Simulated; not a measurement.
Results of a calculation; reference values are marked as such.
Rg, configuration [Rn] 5f14 6d10 7d1 (a chosen configuration; the ground configuration is not known).

Level of theory: scalar-relativistic Kohn-Sham, exchange-only B88, spin-polarised, spherical densities, finite nucleus; open shells are filled with parallel spins first (spin-orbit coupling, left out, can overturn this in heavy ions); Fermi nuclear charge, rms radius 6.05 fm (estimated from 0.836 A^(1/3) + 0.57 fm) (a radial shooting solver on a logarithmic mesh with Libxc functionals).

Energy parts (hartree):
total: -45776.1955
kinetic: 60107.3776
electron-nucleus: -121562.6963
Hartree: 16345.1749
exchange: -666.0517

Orbitals (lengths in bohr, moments of r in powers of bohr):
| orbital | occ. | eigenvalue (hartree) | <1/r> | <r> |
|---|---|---|---|---|
| 1s down | 1 | -6890.437 | 182.7 | 0.009982 |
| 1s up | 1 | -6890.437 | 182.7 | 0.009982 |
| 2s up | 1 | -1396.291 | 43.15 | 0.04190 |
| 2s down | 1 | -1396.291 | 43.15 | 0.04190 |
| 2p up | 3 | -1056.180 | 30.99 | 0.04205 |
| 2p down | 3 | -1056.180 | 30.99 | 0.04205 |
| 3s up | 1 | -373.1239 | 15.41 | 0.1093 |
| 3s down | 1 | -373.1239 | 15.41 | 0.1093 |
| 3p up | 3 | -282.2636 | 12.12 | 0.1187 |
| 3p down | 3 | -282.2636 | 12.12 | 0.1187 |
| 3d up | 5 | -225.9525 | 10.92 | 0.1095 |
| 3d down | 5 | -225.9525 | 10.92 | 0.1095 |
| 4s up | 1 | -105.8664 | 6.740 | 0.2332 |
| 4s down | 1 | -105.8664 | 6.740 | 0.2332 |
| 4p up | 3 | -76.45715 | 5.502 | 0.2612 |
| 4p down | 3 | -76.45714 | 5.502 | 0.2612 |
| 4d up | 5 | -55.02887 | 4.924 | 0.2698 |
| 4d down | 5 | -55.02887 | 4.924 | 0.2698 |
| 4f up | 7 | -34.97797 | 4.566 | 0.2564 |
| 4f down | 7 | -34.97797 | 4.566 | 0.2564 |
| 5s up | 1 | -27.10668 | 3.188 | 0.4613 |
| 5s down | 1 | -27.10667 | 3.188 | 0.4613 |
| 5p up | 3 | -17.34991 | 2.613 | 0.5331 |
| 5p down | 3 | -17.34990 | 2.613 | 0.5331 |
| 5d up | 5 | -9.59167 | 2.228 | 0.6027 |
| 5d down | 5 | -9.59166 | 2.228 | 0.6027 |
| 6s up | 1 | -4.80184 | 1.436 | 0.9510 |
| 6s down | 1 | -4.80181 | 1.436 | 0.9510 |
| 5f up | 7 | -2.49223 | 1.779 | 0.7302 |
| 5f down | 7 | -2.49221 | 1.779 | 0.7302 |
| 6p up | 3 | -2.24105 | 1.096 | 1.199 |
| 6p down | 3 | -2.24100 | 1.096 | 1.199 |
| 6d up | 5 | -0.40673 | 0.7156 | 1.812 |
| 6d down | 5 | -0.40655 | 0.7159 | 1.811 |
| 7d up | 1 | -0.02415 | 0.1077 | 10.73 |

The highest occupied level is 7d up at -0.657 eV. The density falls to 0.001 e/bohr^3 at r = 4.07 bohr. Summed over all electrons, <r^2> = 197.0 bohr^2, which gives a Langevin (diamagnetic) susceptibility term of -156 x 10^-6 cm^3/mol. The spin density at the nucleus is -0.1118 e/bohr^3 (1s -0.0011, 2s -0.0101, 3s 0.0039, 4s 0.0064, 5s -0.0003, 6s -0.1106). Spin moment in Bohr magnetons: 1. The electron density at the nucleus is 3.698e+07 e/bohr^3 (large components only).

Run time: the calculation behind this took 0.71 s (wall time) on one thread (processor not recorded).
